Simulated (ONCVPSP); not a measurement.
## Pseudopotential generation for neptunium: ONCV, PBE, scalar-relativistic.

Np (Z = 93), optimised norm-conserving Vanderbilt (ONCV), made with ONCVPSP 4.0.1 (PBE, scalar-relativistic). Core [Xe] 4f14, reference 5d10 5f4 6s2 6p6 6d1 7s1.5 (charge +0.5). Waves: 6s+7s: rc 2.38 bohr, ncon 4, nbas 7, qcut 6.4 1/bohr, 2 projectors; 6p: rc 2.85 bohr, ncon 4, nbas 7, qcut 4.2 1/bohr, 2 projectors, debl 1.4 Ha; 5d+6d: rc 1.55 bohr, ncon 5, nbas 10, qcut 9.8 1/bohr, 2 projectors; 5f: rc 1.55 bohr, ncon 3, nbas 8, qcut 13.3 1/bohr, 2 projectors, debl 3.8 Ha. Local part: polynomial inside 1.10 bohr (lpopt 5, dvloc0 2 Ha). Core correction: Teter function fitted to the true core (icmod 2), fcfact 0.6.

- Cutoffs needed: 53 Ha and 61 Ha (the cutoffs (Ha) at which the residual kinetic energy of the hardest occupied pseudo-wave falls to 1 and 0.1 mHa per electron)
- Ghost test: ghosts flagged at negative energy: s at -275.1 eV, p at -51.6 eV; no localised positive-energy state flagged; a true bound ghost makes a file unfit for plane-wave use
- Largest excitation error: -71 meV (all-electron minus pseudo) for 5d10 5f4 6s1 6p6 6d1 7s2, out of 4 test configurations
- rms error of d²Exc/dni dnj: 2.88 mHa without and 1.20 mHa with the model core

Timing: the ONCVPSP run behind this took 15 s on one thread (processor not recorded).
